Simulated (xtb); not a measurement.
Input for xtb:
```
$ xtb mol.xyz --gfn 2 --opt vtight --json

# file mol.xyz
2

H      0.08229969    -0.02723572    -0.37259931
H     -0.07975326    -0.01094068     0.38590024
```

Q: What is the computed total energy at the end of the optimisation (GFN2-xTB)?

A: -0.9827 Eh

Q: What is the computed HOMO-LUMO gap (GFN2-xTB)?

A: 16.10 eV
